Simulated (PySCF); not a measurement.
Isomers of H8N2Si2. All species are isolated molecules in the gas phase. One relaxed conformer stands for each flexible species; it need not be the lowest. Strings in code marks are SMILES.

Computed with PBE-D3(BJ)/def2-TZVP // PBE0-D4/def2-TZVP in PySCF. Excitations are Tamm–Dancoff values on a coarser integration grid. The basis has no diffuse functions, so Rydberg states are missing or too high.

| species | S1–T1 gap (TDA) (eV) | T1 excitation (TDA) (eV) | HOMO (eV) | LUMO (eV) | S1 oscillator strength |
|---|---|---|---|---|---|
| `N([SiH3])[SiH2]N` | 0.27 | 5.44 | -5.99 | -0.42 | 0.035 |
| `N[SiH2][SiH2]N` | 0.27 | 4.60 | (withheld) | -0.97 | (withheld) |
| `[SiH3][SiH](N)N` | 0.31 | 4.88 | -5.69 | (withheld) | 0.025 |

Some entries are withheld; supply them.


- `N[SiH2][SiH2]N`, HOMO (eV): -5.73
- `N[SiH2][SiH2]N`, S1 oscillator strength: 0.008
- `[SiH3][SiH](N)N`, LUMO (eV): -0.69
